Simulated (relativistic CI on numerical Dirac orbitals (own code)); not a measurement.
# One change at a time: Mt LXXXIV

Base calculation: Dirac-Coulomb-Breit CI, KLI orbitals optimised for each configuration, model QED, unscaled Slater integrals.

Configuration list (outside the closed core [Ne]): 3s2.3p6.3d8, 3s2.3p5.3d9, 3s2.3p4.3d10, 3s.3p6.3d9, 3p6.3d10, 3s.3p5.3d10, 3s2.3p6.3d7.4s, 3s2.3p6.3d7.4p, 3s2.3p6.3d7.4d, 3s2.3p4.3d9.4s, 3s2.3p5.3d8.4s, 3s2.3p6.3d7.4f, 3s2.3p4.3d9.4p, 3s2.3p6.3d6.4s2, 3s2.3p5.3d8.4p, 3s2.3p4.3d9.4d. Levels of other configurations are missing.

The lowest level and the first level of each name with at least 55 % of one term (blank where a level has no safe partner in the second run):

```csv
Level,Base (eV),Shift (eV)
3s2.3p6.3d8 3F_4,0.00,0.00
3s2.3p6.3d8 1S_0,52.14,-0.01
3s2.3p6.3d8 3F_3,420.38,+0.01
3s2.3p6.3d8 1G_4,442.36,+0.01
3s2.3p6.3d8 3P_1,447.20,0.00
3s2.3p6.3d8 3F_2,852.60,+0.02
3s2.3p6.3d8 3P_0,894.36,+0.01
3s2.3p5.3d9 3F°_4,1037.27,-0.88
3s2.3p5.3d9 3D°_3,1080.83,-0.88
3s2.3p5.3d9 1P°_1,1099.96,-0.88
3s2.3p5.3d9 3P°_0,1496.85,-0.88
3s2.3p4.3d10 3P_2,2129.45,-1.65
3s2.3p4.3d10 1S_0,2164.65,-1.64
3s2.3p5.3d9 3F°_2,3819.44,-0.87
```

At this charge energies of transitions that change n are usually good to better than 1 %, and those within a shell (Δn = 0) to a few per cent.

Question: One thing was changed in a second run, which moved the levels as shown. Which?
A. Breit term removed
B. configuration mixing switched off
C. one mean potential for all configurations
D. QED terms removed

Answer: C. One mean potential for all configurations. One potential for all configurations removes the relaxation of the orbitals, which moves whole configurations and changes the integrals a little.

LS names give the leading component of a level, which can be under half, so a name can repeat, a term be missing and a line seem to break the LS rules.

Timing: of two timed runs behind this, the shorter took 0.81 s of wall time and the longer 1 s, on one thread (processor not recorded).
